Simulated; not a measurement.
Molecular dynamics of C$_{2}$H$_{8}$AlFS

Input:

```yaml
crystal:
  periodic: [false, false, false]
  atoms:
    - { symbol: Al, position_ang: [0.6268, -0.1075, 0.3804] }
    - { symbol: S, position_ang: [1.1769, 0.3051, -2.1653] }
    - { symbol: C, position_ang: [0.1323, -1.9597, 0.8321] }
    - { symbol: F, position_ang: [1.5851, 0.9473, 1.2107] }
    - { symbol: H, position_ang: [-0.1203, 0.8373, -1.0357] }
    - { symbol: C, position_ang: [-1.1132, 1.2832, -0.1635] }
    - { symbol: H, position_ang: [1.8855, 1.3695, -1.8006] }
    - { symbol: H, position_ang: [-0.1827, -2.4935, -0.0676] }
    - { symbol: H, position_ang: [-0.6956, -2.0171, 1.5433] }
    - { symbol: H, position_ang: [0.9633, -2.5189, 1.2677] }
    - { symbol: H, position_ang: [-1.7743, 1.7285, -0.9018] }
    - { symbol: H, position_ang: [-1.7084, 0.5528, 0.3915] }
    - { symbol: H, position_ang: [-0.7755, 2.0731, 0.5089] }
magnetization:
  spin_polarized: true
basis:
  gaussian: { orbitals: STO-3G }
hamiltonian:
  xc: lda
md:
  timestep: 0.5
  n_steps: 150
  ensemble: nve
  temperature: 100.0
  initial_velocities: maxwell_boltzmann
  seed: 704799
```

Command:

```bash
$ dft run input.yaml --threads 1 --pin off --max-ram 2048MiB --backend cpu --events-out ev --progress --plain --runs-dir out
```

It starts from a rough guess of a transition structure, not a stationary point.

Output, in part (one step line in 3, the closing report, with atoms numbered from 0):

```
md step     0: t =     0.00 fs  T =   100.0 K  F+E_penalty+E_count = -21981.69488135 eV  E_kin = 0.142186 eV  conserved = -21981.55269535 eV  (24 SCF iters)
md step     3: t =     1.50 fs  T =   115.8 K  F+E_penalty+E_count = -21981.71712451 eV  E_kin = 0.164601 eV  conserved = -21981.55252332 eV  (22 SCF iters)
md step     6: t =     3.00 fs  T =   149.2 K  F+E_penalty+E_count = -21981.76476579 eV  E_kin = 0.212132 eV  conserved = -21981.55263368 eV  (22 SCF iters)
md step     9: t =     4.50 fs  T =   191.6 K  F+E_penalty+E_count = -21981.82528349 eV  E_kin = 0.272454 eV  conserved = -21981.55282983 eV  (27 SCF iters)
md step    12: t =     6.00 fs  T =   226.4 K  F+E_penalty+E_count = -21981.87456879 eV  E_kin = 0.321884 eV  conserved = -21981.55268475 eV  (27 SCF iters)
md step    15: t =     7.50 fs  T =   271.3 K  F+E_penalty+E_count = -21981.93793358 eV  E_kin = 0.385707 eV  conserved = -21981.55222668 eV  (22 SCF iters)
md step    18: t =     9.00 fs  T =   357.5 K  F+E_penalty+E_count = -21982.06121803 eV  E_kin = 0.508383 eV  conserved = -21981.55283542 eV  (22 SCF iters)
md step    21: t =    10.50 fs  T =   442.1 K  F+E_penalty+E_count = -21982.18146517 eV  E_kin = 0.628537 eV  conserved = -21981.55292822 eV  (22 SCF iters)
md step    24: t =    12.00 fs  T =   514.9 K  F+E_penalty+E_count = -21982.28451177 eV  E_kin = 0.732078 eV  conserved = -21981.55243339 eV  (21 SCF iters)
md step    27: t =    13.50 fs  T =   610.5 K  F+E_penalty+E_count = -21982.42088841 eV  E_kin = 0.868082 eV  conserved = -21981.55280621 eV  (22 SCF iters)
md step    30: t =    15.00 fs  T =   702.6 K  F+E_penalty+E_count = -21982.55209927 eV  E_kin = 0.999020 eV  conserved = -21981.55307946 eV  (28 SCF iters)
md step    33: t =    16.50 fs  T =   771.5 K  F+E_penalty+E_count = -21982.64953255 eV  E_kin = 1.096990 eV  conserved = -21981.55254218 eV  (27 SCF iters)
md step    36: t =    18.00 fs  T =   858.6 K  F+E_penalty+E_count = -21982.77334659 eV  E_kin = 1.220773 eV  conserved = -21981.55257372 eV  (27 SCF iters)
md step    39: t =    19.50 fs  T =   960.0 K  F+E_penalty+E_count = -21982.91831440 eV  E_kin = 1.364983 eV  conserved = -21981.55333154 eV  (26 SCF iters)
md step    42: t =    21.00 fs  T =  1017.5 K  F+E_penalty+E_count = -21983.00023378 eV  E_kin = 1.446766 eV  conserved = -21981.55346737 eV  (24 SCF iters)
md step    45: t =    22.50 fs  T =  1018.7 K  F+E_penalty+E_count = -21983.00167201 eV  E_kin = 1.448414 eV  conserved = -21981.55325839 eV  (24 SCF iters)
md step    48: t =    24.00 fs  T =   990.6 K  F+E_penalty+E_count = -21982.96144647 eV  E_kin = 1.408542 eV  conserved = -21981.55290411 eV  (26 SCF iters)
md step    51: t =    25.50 fs  T =   961.5 K  F+E_penalty+E_count = -21982.92037448 eV  E_kin = 1.367157 eV  conserved = -21981.55321765 eV  (26 SCF iters)
md step    54: t =    27.00 fs  T =   915.7 K  F+E_penalty+E_count = -21982.85512524 eV  E_kin = 1.302066 eV  conserved = -21981.55305933 eV  (26 SCF iters)
md step    57: t =    28.50 fs  T =   862.9 K  F+E_penalty+E_count = -21982.77981693 eV  E_kin = 1.226930 eV  conserved = -21981.55288702 eV  (25 SCF iters)
md step    60: t =    30.00 fs  T =   821.4 K  F+E_penalty+E_count = -21982.72068958 eV  E_kin = 1.167941 eV  conserved = -21981.55274861 eV  (25 SCF iters)
md step    63: t =    31.50 fs  T =   795.8 K  F+E_penalty+E_count = -21982.68489909 eV  E_kin = 1.131580 eV  conserved = -21981.55331922 eV  (25 SCF iters)
md step    66: t =    33.00 fs  T =   751.5 K  F+E_penalty+E_count = -21982.62147236 eV  E_kin = 1.068510 eV  conserved = -21981.55296274 eV  (25 SCF iters)
md step    69: t =    34.50 fs  T =   732.2 K  F+E_penalty+E_count = -21982.59300172 eV  E_kin = 1.041083 eV  conserved = -21981.55191908 eV  (25 SCF iters)
md step    72: t =    36.00 fs  T =   818.0 K  F+E_penalty+E_count = -21982.71591571 eV  E_kin = 1.163122 eV  conserved = -21981.55279379 eV  (25 SCF iters)
md step    75: t =    37.50 fs  T =   944.3 K  F+E_penalty+E_count = -21982.89612673 eV  E_kin = 1.342645 eV  conserved = -21981.55348181 eV  (25 SCF iters)
md step    78: t =    39.00 fs  T =  1044.4 K  F+E_penalty+E_count = -21983.03802774 eV  E_kin = 1.484937 eV  conserved = -21981.55309115 eV  (25 SCF iters)
md step    81: t =    40.50 fs  T =  1145.0 K  F+E_penalty+E_count = -21983.18092614 eV  E_kin = 1.628087 eV  conserved = -21981.55283934 eV  (26 SCF iters)
md step    84: t =    42.00 fs  T =  1255.9 K  F+E_penalty+E_count = -21983.33953949 eV  E_kin = 1.785768 eV  conserved = -21981.55377167 eV  (25 SCF iters)
md step    87: t =    43.50 fs  T =  1312.0 K  F+E_penalty+E_count = -21983.41867980 eV  E_kin = 1.865502 eV  conserved = -21981.55317747 eV  (25 SCF iters)
md step    90: t =    45.00 fs  T =  1344.7 K  F+E_penalty+E_count = -21983.46495214 eV  E_kin = 1.912012 eV  conserved = -21981.55293991 eV  (25 SCF iters)
md step    93: t =    46.50 fs  T =  1381.4 K  F+E_penalty+E_count = -21983.51727039 eV  E_kin = 1.964224 eV  conserved = -21981.55304622 eV  (24 SCF iters)
md step    96: t =    48.00 fs  T =  1410.2 K  F+E_penalty+E_count = -21983.55836724 eV  E_kin = 2.005074 eV  conserved = -21981.55329361 eV  (24 SCF iters)
md step    99: t =    49.50 fs  T =  1413.8 K  F+E_penalty+E_count = -21983.56332393 eV  E_kin = 2.010194 eV  conserved = -21981.55313036 eV  (24 SCF iters)
md step   102: t =    51.00 fs  T =  1395.8 K  F+E_penalty+E_count = -21983.53819326 eV  E_kin = 1.984686 eV  conserved = -21981.55350709 eV  (26 SCF iters)
md step   105: t =    52.50 fs  T =  1333.4 K  F+E_penalty+E_count = -21983.44911364 eV  E_kin = 1.895915 eV  conserved = -21981.55319856 eV  (26 SCF iters)
md step   108: t =    54.00 fs  T =  1254.2 K  F+E_penalty+E_count = -21983.33607384 eV  E_kin = 1.783366 eV  conserved = -21981.55270804 eV  (26 SCF iters)
md step   111: t =    55.50 fs  T =  1195.3 K  F+E_penalty+E_count = -21983.25269898 eV  E_kin = 1.699537 eV  conserved = -21981.55316178 eV  (25 SCF iters)
md step   114: t =    57.00 fs  T =  1128.6 K  F+E_penalty+E_count = -21983.15759790 eV  E_kin = 1.604663 eV  conserved = -21981.55293536 eV  (26 SCF iters)
md step   117: t =    58.50 fs  T =  1065.1 K  F+E_penalty+E_count = -21983.06713392 eV  E_kin = 1.514374 eV  conserved = -21981.55276015 eV  (26 SCF iters)
md step   120: t =    60.00 fs  T =  1017.6 K  F+E_penalty+E_count = -21983.00003314 eV  E_kin = 1.446942 eV  conserved = -21981.55309126 eV  (26 SCF iters)
md step   123: t =    61.50 fs  T =   955.4 K  F+E_penalty+E_count = -21982.91187623 eV  E_kin = 1.358492 eV  conserved = -21981.55338378 eV  (27 SCF iters)
md step   126: t =    63.00 fs  T =   863.7 K  F+E_penalty+E_count = -21982.78056854 eV  E_kin = 1.228119 eV  conserved = -21981.55244923 eV  (27 SCF iters)
md step   129: t =    64.50 fs  T =   807.3 K  F+E_penalty+E_count = -21982.70039335 eV  E_kin = 1.147826 eV  conserved = -21981.55256753 eV  (27 SCF iters)
md step   132: t =    66.00 fs  T =   790.3 K  F+E_penalty+E_count = -21982.67646720 eV  E_kin = 1.123761 eV  conserved = -21981.55270662 eV  (27 SCF iters)
md step   135: t =    67.50 fs  T =   798.1 K  F+E_penalty+E_count = -21982.68754813 eV  E_kin = 1.134758 eV  conserved = -21981.55279032 eV  (27 SCF iters)
md step   138: t =    69.00 fs  T =   825.0 K  F+E_penalty+E_count = -21982.72589298 eV  E_kin = 1.173073 eV  conserved = -21981.55281950 eV  (27 SCF iters)
md step   141: t =    70.50 fs  T =   861.9 K  F+E_penalty+E_count = -21982.77882429 eV  E_kin = 1.225540 eV  conserved = -21981.55328397 eV  (27 SCF iters)
md step   144: t =    72.00 fs  T =   877.0 K  F+E_penalty+E_count = -21982.80006782 eV  E_kin = 1.247032 eV  conserved = -21981.55303606 eV  (27 SCF iters)
md step   147: t =    73.50 fs  T =   885.4 K  F+E_penalty+E_count = -21982.81167530 eV  E_kin = 1.258864 eV  conserved = -21981.55281145 eV  (27 SCF iters)
md step   150: t =    75.00 fs  T =   910.9 K  F+E_penalty+E_count = -21982.84766802 eV  E_kin = 1.295184 eV  conserved = -21981.55248399 eV  (26 SCF iters)
Total energy: -21982.84769390 eV, -807.8547522415 hartree
Atom 0 at     1.209872    -0.281607     0.182367 Å, force    -2.106643    -1.435712    -1.899131 eV/Å
Atom 1 at     1.298116     0.133612    -2.061423 Å, force     0.300561     0.754463     3.247341 eV/Å
Atom 2 at     0.040059    -1.903204     0.783304 Å, force     0.569545     1.481797    -0.990302 eV/Å
Atom 3 at     1.506493     0.912692     1.275135 Å, force     0.098467    -0.466882    -0.469496 eV/Å
Atom 4 at    -2.851210     2.437049    -0.696732 Å, force     0.129079     0.043637     0.421609 eV/Å
Atom 5 at    -2.098317     1.881678    -0.100155 Å, force    -1.499743     0.859287    -0.315038 eV/Å
Atom 6 at     1.575581     1.474935    -1.744543 Å, force    -0.136577    -1.001585    -0.477236 eV/Å
Atom 7 at    -0.189810    -2.717889     0.037912 Å, force     0.157562     1.258758     0.204246 eV/Å
Atom 8 at    -0.931047    -1.471301     1.173535 Å, force     0.989085    -0.614995    -0.338778 eV/Å
Atom 9 at     0.546518    -2.443873     1.581104 Å, force     0.077050     0.054869     0.719568 eV/Å
Atom 10 at    -2.455462     1.853539     0.954946 Å, force     0.400285    -0.282955    -0.659966 eV/Å
Atom 11 at    -2.071245     0.908485    -0.596787 Å, force     0.531692    -0.411721     0.433908 eV/Å
Atom 12 at    -1.174979     2.453236    -0.194578 Å, force     0.489636    -0.238961     0.123273 eV/Å
Dipole moment:     0.157412     0.100009     0.217439 e Å
```

The run went to its last step. The conserved energy stayed within 0.083 meV per atom of its start (net change 0.016 meV per atom), so the integration is sound. The kinetic energy rose, since the run started high on the potential surface and went downhill. It ends in pieces (CH4 + CH4AlFS), so much of that is their flight and rotation, not heat. A run of 0.075 ps of so small a system gives no equilibrium averages. The orbitals were unrestricted but ended closed-shell. Limits of this set-up: minimal basis.

The planned step would form Al1–C6, S2–H5 and break Al1–S2, H5–C6. These pairs go: Al1–C6 2.29 → 3.96 Å, S2–H5 1.80 → 4.94 Å, Al1–S2 2.64 → 2.28 Å, H5–C6 1.39 → 1.11 Å. In the last frame they stand as before the step (other bonds may differ from the relaxed reactants and products). Also parted: Al1–H5 1.86 → 4.97 Å. It ends as CH4 + CH4AlFS. Pairs count as bonded within 1.25 times the sum of covalent radii (0.12 Å more for H–H).

Last frame:

```xyz
13
Properties=species:S:1:pos:R:3
Al 1.210 -0.282 0.182
S 1.298 0.134 -2.061
C 0.040 -1.903 0.783
F 1.506 0.913 1.275
H -2.851 2.437 -0.697
C -2.098 1.882 -0.100
H 1.576 1.475 -1.744
H -0.190 -2.718 0.038
H -0.931 -1.471 1.173
H 0.546 -2.444 1.581
H -2.455 1.853 0.955
H -2.071 0.908 -0.597
H -1.175 2.453 -0.195
```

The run took 4.9 min on 1 thread of Arm Neoverse V2, on a shared host, peak memory 0.11 GiB.
